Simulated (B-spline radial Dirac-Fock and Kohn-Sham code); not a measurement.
# X-ray scattering factor of Bk²⁺

System: Bk²⁺ in the configuration [Rn] 5f9.

The computed values come from a radial finite-basis atomic code: Dirac-Fock orbitals of the configuration average with a finite nucleus. f₀ is the Fourier transform of the spherical electron density, S the Waller-Hartree incoherent function, and s = sin θ/λ. The electron scattering factor follows from the Mott-Bethe formula f_e = 0.023934 Å⁻¹·(Z − f₀)/s².

| s (Å⁻¹) | f₀ | S | f_e (Å) |
| --- | --- | --- | --- |
| 0 | 95.000 | 0.000 | – |
| 0.03 | 94.642 | 0.410 | 62.708 |
| 0.04 | 94.367 | 0.719 | 39.392 |
| 0.05 | 94.017 | 1.105 | 28.561 |
| 0.06 | 93.595 | 1.559 | 22.637 |
| 0.07 | 93.105 | 2.073 | 19.025 |
| 0.09 | 91.936 | 3.241 | 14.964 |
| 0.11 | 90.544 | 4.533 | 12.769 |
| 0.13 | 88.969 | 5.880 | 11.373 |
| 0.16 | 86.349 | 7.898 | 9.958 |
| 0.19 | 83.534 | 9.828 | 8.928 |
| 0.23 | 79.670 | 12.233 | 7.841 |
| 0.28 | 74.932 | 15.036 | 6.737 |
| 0.34 | 69.668 | 18.220 | 5.659 |
| 0.42 | 63.553 | 22.164 | 4.538 |
| 0.51 | 57.792 | 26.152 | 3.608 |
| 0.62 | 51.955 | 30.551 | 2.805 |
| 0.75 | 46.272 | 35.274 | 2.158 |
| 0.92 | 40.283 | 40.783 | 1.604 |
| 1.12 | 34.714 | 46.404 | 1.188 |
| 1.36 | 29.340 | 51.822 | 0.876 |
| 1.65 | 24.069 | 56.775 | 0.641 |
| 2.01 | 19.198 | 61.721 | 0.461 |

f₀ starts at the number of electrons, 95, and has fallen to half at s ≈ 0.72 Å⁻¹. The sum of ⟨r²⟩ over the electrons is 54.33 bohr². For an ion f_e diverges as s goes to zero, because of the net charge.
